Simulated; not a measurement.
The beryllium ion Be3+, 1 electrons, occupied as 1s1. Calculated with a radial shooting solver on a logarithmic mesh with Libxc functionals: scalar-relativistic Kohn-Sham, PBE, spin-unpolarised, spherical densities, point nucleus; without spin polarisation the odd electron is poorly described.

Radial electron density D(r) = 4 pi r^2 rho(r):

```
   r/bohr * D(r) (the largest magnitude, 2.11, reaches the edge; | marks zero)
  0.02892 |   *
  0.03367 |     *
   0.0392 |      *
  0.04563 |        *
  0.05312 |           *
  0.06185 |              *
    0.072 |                  *
  0.08382 |                      *
  0.09758 |                           *
   0.1136 |                                 *
   0.1322 |                                      *
    0.154 |                                            *
   0.1792 |                                                 *
   0.2086 |                                                    *
   0.2429 |                                                      *
   0.2828 |                                                     *
   0.3292 |                                                  *
   0.3832 |                                            *
   0.4461 |                                    *
   0.5194 |                           *
   0.6046 |                   *
   0.7039 |            *
   0.8195 |      *
    0.954 |  *
    1.111 |*
    1.293 *
    1.505 *
```

D(r) has 1 maximum, at r = 0.251 bohr.

Run time: the run behind this needed 0.04 s of wall time on one thread (processor not recorded).
